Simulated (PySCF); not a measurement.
## Energy of At+ (astatine, charge +1) between two integer charges

The 6p beta orbital of [Xe] 4f14 5d10 6s2 6p4 is emptied in steps (occupation f), with all orbitals relaxed, ending at [Xe] 4f14 5d10 6s2 6p3. Calculation: PySCF 2.14, in def2-TZVPPD with the def2 core potential (60 electrons); a scalar-relativistic core potential. The exact energy is a straight line in f; departures are measured from the line between the end points of the same method.

Q: Among UHF, LDA, PBE, PBE0, r2SCAN, LC-wPBE, BHandHLYP, wB97X, CAM-B3LYP, B3LYP, which shows the largest delocalisation error (convex curve), and which is closest to linear?

A: Most convex: LDA (-1.036 eV at f = 0.5); closest to linear: LC-wPBE (-0.045 eV).

```csv
f,UHF (eV),LDA (eV),PBE (eV),PBE0 (eV),r2SCAN (eV),LC-wPBE (eV),BHandHLYP (eV),wB97X (eV),CAM-B3LYP (eV),B3LYP (eV)
1,0.000,0.000,0.000,0.000,0.000,0.000,0.000,0.000,0.000,0.000
0.75,0.117,-0.775,-0.748,-0.534,-0.682,-0.036,-0.353,-0.165,-0.320,-0.605
0.5,0.151,-1.036,-0.997,-0.711,-0.891,-0.045,-0.476,-0.237,-0.432,-0.810
0.25,0.111,-0.778,-0.748,-0.532,-0.646,-0.031,-0.363,-0.192,-0.328,-0.611
0,0.000,0.000,0.000,0.000,0.000,0.000,0.000,0.000,0.000,0.000
```

| method | E(f=0) − E(f=1) (eV) | −ε at f=1 (eV) | −ε at f=0.5 (eV) |
| --- | --- | --- | --- |
| UHF | 16.644 | 17.283 | 16.628 |
| LDA | 18.064 | 13.942 | 18.057 |
| PBE | 17.724 | 13.743 | 17.723 |
| PBE0 | 17.727 | 14.875 | 17.733 |
| r2SCAN | 17.673 | 13.990 | 17.764 |
| LC-wPBE | 17.786 | 17.583 | 17.800 |
| BHandHLYP | 17.760 | 15.892 | 17.736 |
| wB97X | 18.008 | 17.185 | 17.934 |
| CAM-B3LYP | 17.947 | 16.253 | 17.927 |
| B3LYP | 17.920 | 14.706 | 17.905 |

Reference removal energy between the ground levels: 17.88 ± 0.02 eV (semi-empirical (NIST evaluation); NIST Atomic Spectra Database, ionization energies). The calculation has no spin-orbit coupling. UHF lacks correlation.

Time and hardware: 10 timed runs behind this took 0.53 to 12 s of wall time each (median 5.3 s), on one thread of Arm Neoverse V2. The hosts were shared with other jobs.
